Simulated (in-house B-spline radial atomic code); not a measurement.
# Response and correlation of the fermium ion Fm⁵⁴⁺

Closed shell [Kr] 4d10. Computed with an all-electron radial atomic-structure program (B-spline basis): Dirac-Hartree-Fock, relativistic RPA (time-dependent Dirac-Hartree-Fock) for the response and second-order many-body perturbation theory for correlation, no-pair Dirac-Coulomb Hamiltonian, finite nucleus.

Command:
```bash
python run_mb.py task.json out
```
Settings (nuclear radius in fm, box in bohr, cutoff in hartree):
```
basis_form          2
Z                   100
core_configuration  [Kr] 4d10
rms_radius          5.88517
mass_number         257
speed_of_light      137.036
box_radius          1.824
lmax                7
intervals           55
virtual_cutoff      250000.0
```

Run time, properties included: 10 s on 1 thread of Intel(R) Xeon(R) Platinum 8259CL CPU @ 2.50GHz, with other jobs on the host.

| multipole (bohr³, bohr⁵, bohr⁷) | uncoupled | coupled RPA |
| --- | --- | --- |
| dipole | 0.017613 | ? |
| quadrupole | 0.00096947 | 0.00098729 |
| octupole | 0.00014207 | 0.00015032 |

What is the coupled dipole polarisability?

0.015262 atomic units, -13 % against the uncoupled value.

Which subshells carry the dipole polarisability?

4d5/2 59.6 %, 4d3/2 34.0 %, 4p3/2 4.0 %.

What does the dipole shielding factor come to?

The dipole shielding factor is 0.461, against the exact N/Z = 46/100 = 0.460 of the non-relativistic theorem.

Dipole polarisability at imaginary frequency:

```tsv
u (Eh)	α(iu) (bohr³)
0	0.01526
8.16	0.01281
20.4	0.007728
40.8	0.004132
61.2	0.002716
81.6	0.001961
122	0.00119
163	0.0008028
204	0.0005801
286	0.000344
408	0.0001908
612	9.36e-05
816	5.541e-05
1220	2.614e-05
2040	9.782e-06
4080	2.527e-06
```

What dispersion coefficients follow for two such ions (the dispersion part alone)?

C6 = (3/π)∫α(iu)²du = 0.003955 hartree·bohr⁶ and C8 = 0.001831 hartree·bohr⁸.

Lowest J = 1 odd-parity excitations:

| energy (eV) | oscillator strength | leading channel | weight |
| --- | --- | --- | --- |
| 324.08 | 0.00137 | 4d5/2 → f5/2 | 0.951 |
| 375.28 | 0.43 | 4d5/2 → f7/2 | 0.717 |
| 457.58 | 2.67 | 4d3/2 → f5/2 | 0.816 |
| 1130.3 | 0.519 | 4d3/2 → p1/2 | 0.999 |
| 1225.7 | 0.611 | 4d5/2 → p3/2 | 0.989 |
| 1310.4 | 0.0205 | 4d3/2 → p3/2 | 0.984 |
| 1344.8 | 0.67 | 4p3/2 → s1/2 | 0.978 |
| 1548.2 | 0.00272 | 4d5/2 → f5/2 | 0.95 |

Second-order correlation energy by the highest angular momentum of the excited pair (hartree): s -0.04321, p -0.2871, d -0.6334, f -1.429, g -0.4329, h -0.1915, i -0.08699, k -0.04444.

What is the second-order correlation energy at the partial-wave limit?

The listed waves sum to -3.1483 hartree; extrapolating the increments as (l + 1/2)⁻⁴ gives -3.2391 hartree, -1.92 eV per electron.
